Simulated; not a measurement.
`F[SiH2]C[TeH]` + dimethylamine → `CNC[TeH]` + `C[SiH2]F`  (formal exchange of groups at a Te–C bond)

Program: an electronic-structure code. Geometries: PBE0-D4/def2-TZVP. ΔE: electronic, gas phase. CCSD(T)/CBS adds triple-zeta CCSD(T) − MP2 to the extrapolated MP2 energy (def2 sets, frozen cores). Functionals use def2-TZVPP. B3LYP here is the variant with VWN-RPA as its local correlation; programs differ in this. Elements past krypton have def2 core potentials. For Te outer-core shells are correlated without core-valence functions, which leaves a few kJ/mol of doubt a bond. Each species was taken in one conformer, which may not be the lowest.

(1) Is it downhill or uphill in electronic energy at CCSD(T)/CBS, and by how much? (Estimate.)

(2) What do these levels give: r2SCAN-D4, PBE0-D4, ωB97M-V, B2PLYP, PBE, B3LYP, MP2/def2-TZVPP, SCS-MP2/def2-TZVPP, CCSD(T)/def2-TZVPP, HF/def2-QZVPP, SCS-MP2/def2-QZVPP, HF/CBS(def2)? (Estimate.)

Largest T1 diagnostic among the species: 0.011.

## Answers

(1) Computed: Nearly level: ΔE = 0.00 eV.

(2) Computed: r2SCAN-D4 -0.03, PBE0-D4 -0.01, ωB97M-V -0.01, B2PLYP -0.03, PBE -0.05, B3LYP -0.05, MP2/def2-TZVPP -0.01, SCS-MP2/def2-TZVPP -0.01, CCSD(T)/def2-TZVPP -0.01, HF/def2-QZVPP 0.00, SCS-MP2/def2-QZVPP -0.01, HF/CBS(def2) 0.00 eV.

Wall-clock times of runs on species here (8 to 11 atoms): PBE0-D4/def2-TZVPP single point (4 runs), 1.8 to 2.8 s each on 2 to 4 threads; CCSD(T)/def2-TZVPP single point (4 runs), 1.9 s to 3.4 min each on 2 to 4 threads, plus one NVIDIA H100 GPU for one of the runs. They ran on AMD EPYC 7R13 or Arm Neoverse V2 (where recorded). Some hosts and some GPUs were shared, so the times are rough. The program was a development build.
